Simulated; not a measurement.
Reactions of `[OH][In]([F])[SH]`.

Gas-phase electronic energies from the program, PBE0-D4/def2-TZVP geometries. CBS: MP2 limit from def2 TZ/QZ plus the TZ coupled-cluster correction, frozen cores. This one scheme is used for every species. DFT in def2-TZVPP. def2 core potentials past Kr. For Br, In outer-core shells are correlated without core-valence functions, which leaves a few kJ/mol of doubt a bond. Scalar relativity is left out up to krypton. Each species was taken in one conformer, which may not be the lowest.

```tsv
reaction	MP2/CBS(def2) (kJ/mol)	ωB97M-V (kJ/mol)	B2PLYP (kJ/mol)	PBE0-D4 (kJ/mol)
`[OH][In]([F])[SH]` + HBr → `[F][In]([SH])[Br]` + H₂O	-108	-104	-101	-110
`[OH][In]([F])[SH]` + fluoromethane → `[OH][In]([F])[CH2]F` + H₂S	128	119	122	122
`[OH][In]([F])[SH]` + H₂O → `[OH][In]([OH])[F]` + H₂S	76	73	69	80
`[OH][In]([F])[SH]` + H₂ → `[OH][InH][SH]` + H–F	37	33	37	27
`[OH][In]([F])[SH]` + H₂S → `[OH][In]([SH])[SH]` + H–F	-43	-28	-26	-38
`[OH][In]([F])[SH]` + silanol → `[F][In]([SH])[O][SiH3]` + H₂O	-18	-12	-11	-12
`[OH][In]([F])[SH]` + silanol → `[OH][In]([SH])[O][SiH3]` + H–F	2	18	19	15
`[OH][In]([F])[SH]` + H₂S → `[F][In]([SH])[SH]` + H₂O	-69	-64	-61	-72
`[OH][In]([F])[SH]` + CH₃OH → `C[O][In]([OH])[SH]` + H–F	29	44	43	41
`[OH][In]([F])[SH]` + NH₃ → `[NH2][In]([F])[SH]` + H₂O	12	16	19	14
```

Problem. Give the CCSD(T)/CBS values in the same order. (Estimate.)

Solution. The program gave: -105, 123, 73, 33, -35, -19, 5, -65, 33, 13 kJ/mol.

Largest T1 diagnostic: 0.017, for `[OH][In]([OH])[F]`.

Wall-clock times of runs on species here (2 to 10 atoms): PBE0-D4/def2-TZVPP single point (20 runs), 0.05 to 6.5 s each; PBE0-D4/def2-TZVP vibrational analysis (15 runs), 0.15 s to 4.4 min each. They ran on 2 to 4 threads of various AMD EPYC, Arm Neoverse and Intel Xeon processors (where recorded). Some hosts were shared with other jobs. The program was a development build.
